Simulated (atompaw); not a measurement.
## How hard is this Ru PAW (atompaw) potential?

* Element: Ru
* Generator: atompaw 4.2.0.5
* Type: PAW
* Functional: PBE
* Relativity: scalar-relativistic
* Frozen core: [Ar] 3d10 4s2
* Valence charge: 14
* Reference configuration: 4p6 4d7 5s1 5p0
* Partial waves: 5s (bound): rc 2.10 bohr; 5s channel at 3.15 Ry: rc 2.10 bohr; 4p (bound): rc 1.75 bohr; 5p (bound, empty): rc 2.10 bohr; 4d (bound): rc 2.10 bohr; 4d channel at 4.3 Ry: rc 2.05 bohr
* Local potential: bessel scheme, radius 1.90 bohr
* Core correction: smooth core density matched at 1.50 bohr
* Augmentation charge: sinc compensation charge, radius 1.70 bohr; PAW radius 2.10 bohr; waves and projectors: custom polynom vanderbiltortho

The pseudo-atom Hamiltonian at the reference potential is diagonalised in spherical Bessel functions j_l(qr) that vanish at 20 bohr, with q² up to the cutoff. All-electron valence levels (Ry): 5s -0.3116, 4p -3.4115, 5p -0.0670, 4d -0.3824.

Task: How do the lowest levels (Ry) of each channel move with the cutoff, and are there ghosts?

Result:

```csv
cutoff (Ry),s #1,s #2,p #1,p #2,p #3,d #1,f #1,f #2,Σ f·Δε (mRy)
8,-6.0734,-0.3008,-1.5125,-0.0387,0.0630,0.0278,0.1081,0.2306,14276.4
10,-6.7212,-0.3093,-2.3894,-0.0575,0.0558,-0.1400,0.1081,0.2306,7831.4
15,-7.1288,-0.3114,-3.3103,-0.0667,0.0530,-0.3476,0.1081,0.2306,851.3
18,-7.1749,-0.3114,-3.3805,-0.0669,0.0530,-0.3771,0.1081,0.2306,223.7
25,-7.1805,-0.3116,-3.4095,-0.0669,0.0529,-0.3800,0.1081,0.2306,29.0
30,-7.1807,-0.3116,-3.4096,-0.0670,0.0529,-0.3809,0.1081,0.2306,21.5
35,-7.1814,-0.3116,-3.4104,-0.0670,0.0529,-0.3820,0.1081,0.2306,9.7
45,-7.1821,-0.3116,-3.4114,-0.0670,0.0529,-0.3823,0.1081,0.2306,1.6
50,-7.1821,-0.3116,-3.4114,-0.0670,0.0529,-0.3823,0.1081,0.2306,1.1
60,-7.1822,-0.3116,-3.4114,-0.0670,0.0529,-0.3824,0.1081,0.2306,0.7
70,-7.1823,-0.3116,-3.4115,-0.0670,0.0529,-0.3824,0.1081,0.2306,0.3
400,-7.1824,-0.3116,-3.4115,-0.0670,0.0529,-0.3824,0.1081,0.2306,0.0
```

Result: ghost state, extra bound levels that the all-electron valence spectrum of the same l lacks: s at -97.7 eV (a true bound ghost makes a file unfit for plane-wave use); 10 mRy is reached at 35 Ry and 1 mRy at 55 Ry.

Cost: the atompaw run behind this took 3.5 s on one thread (processor not recorded).
